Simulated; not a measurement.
Results of a calculation; reference values are marked as such.
All-electron atom: a nucleus of charge 99.4 with 97 electrons in [Rn] 5f11.

Code: a radial shooting solver on a logarithmic mesh with Libxc functionals. Model: scalar-relativistic Kohn-Sham, r2SCAN, spin-polarised, spherical densities, finite nucleus; open shells are filled with parallel spins first (spin-orbit coupling, left out, can overturn this in heavy ions); meta-GGA in the generalised Kohn-Sham scheme; Fermi nuclear charge, rms radius 5.85 fm (estimated from 0.836 A^(1/3) + 0.57 fm).

Energy parts (hartree):
| part | energy |
|---|---|
| total | -34155.0112 |
| kinetic | 41598.9920 |
| electron-nucleus | -87713.7755 |
| Hartree | 12503.6321 |
| exchange-correlation | -543.8598 |

Orbitals (lengths in bohr, moments of r in powers of bohr; r(max) is where P^2 peaks; r(90%) holds 90 % of the orbital's charge):
| orbital | occ. | eigenvalue (hartree) | <r^4> | r(90%) | <r^2> | r(max) |
|---|---|---|---|---|---|---|
| 1s up | 1 | -5166.184 | 1.283e-07 | 0.0227 | 0.0002088 | 0.007004 |
| 1s down | 1 | -5166.184 | 1.283e-07 | 0.0227 | 0.0002088 | 0.007004 |
| 2s up | 1 | -997.8765 | 0.00001686 | 0.0797 | 0.003084 | 0.04266 |
| 2s down | 1 | -997.8765 | 0.00001686 | 0.0797 | 0.003084 | 0.04266 |
| 2p up | 3 | -804.3987 | 0.00001675 | 0.0795 | 0.002888 | 0.03736 |
| 2p down | 3 | -804.3984 | 0.00001675 | 0.0795 | 0.002888 | 0.03736 |
| 3s up | 1 | -259.1992 | 0.0005919 | 0.193 | 0.01978 | 0.1214 |
| 3s down | 1 | -259.1767 | 0.0005918 | 0.193 | 0.01978 | 0.1214 |
| 3p up | 3 | -206.2848 | 0.0007543 | 0.206 | 0.02194 | 0.1262 |
| 3p down | 3 | -206.2608 | 0.0007543 | 0.206 | 0.02194 | 0.1262 |
| 3d up | 5 | -165.6184 | 0.0005909 | 0.194 | 0.01843 | 0.1037 |
| 3d down | 5 | -165.6000 | 0.0005908 | 0.194 | 0.01843 | 0.1037 |
| 4s up | 1 | -69.77374 | 0.01148 | 0.403 | 0.08974 | 0.2695 |
| 4s down | 1 | -69.76367 | 0.01148 | 0.403 | 0.08976 | 0.2695 |
| 4p up | 3 | -52.49637 | 0.01662 | 0.443 | 0.1070 | 0.2916 |
| 4p down | 3 | -52.49050 | 0.01662 | 0.443 | 0.1070 | 0.2917 |
| 4d up | 5 | -36.92487 | 0.02050 | 0.468 | 0.1159 | 0.2942 |
| 4d down | 5 | -36.91712 | 0.02048 | 0.468 | 0.1159 | 0.2942 |
| 4f up | 7 | -21.14592 | 0.02106 | 0.472 | 0.1102 | 0.2524 |
| 4f down | 7 | -21.12788 | 0.02103 | 0.472 | 0.1101 | 0.2525 |
| 5s up | 1 | -16.60920 | 0.1914 | 0.811 | 0.3704 | 0.5507 |
| 5s down | 1 | -16.54973 | 0.1902 | 0.809 | 0.3692 | 0.5501 |
| 5p up | 3 | -11.12493 | 0.3226 | 0.925 | 0.4765 | 0.6155 |
| 5p down | 3 | -11.04275 | 0.3207 | 0.923 | 0.4749 | 0.6146 |
| 5d up | 5 | -5.80631 | 0.6218 | 1.09 | 0.6430 | 0.6858 |
| 5d down | 5 | -5.70960 | 0.6217 | 1.09 | 0.6420 | 0.6845 |
| 5f up | 7 | -0.95880 | 4.454 | 1.75 | 1.459 | 0.8338 |
| 5f down | 4 | -0.87090 | 5.089 | 1.80 | 1.529 | 0.8350 |
| 6s up | 1 | -2.98149 | 4.574 | 1.80 | 1.783 | 1.155 |
| 6s down | 1 | -2.91014 | 4.734 | 1.81 | 1.811 | 1.159 |
| 6p up | 3 | -1.68270 | 11.68 | 2.28 | 2.801 | 1.399 |
| 6p down | 3 | -1.63838 | 12.23 | 2.30 | 2.862 | 1.408 |

The highest occupied level is 5f down at -23.698 eV. The density falls to 0.001 e/bohr^3 at r = 3.41 bohr. The electron density at the nucleus is 1.301e+07 e/bohr^3 (large components only).

Time and hardware: the run behind this took 0.4 s (wall time) on one thread (processor not recorded).
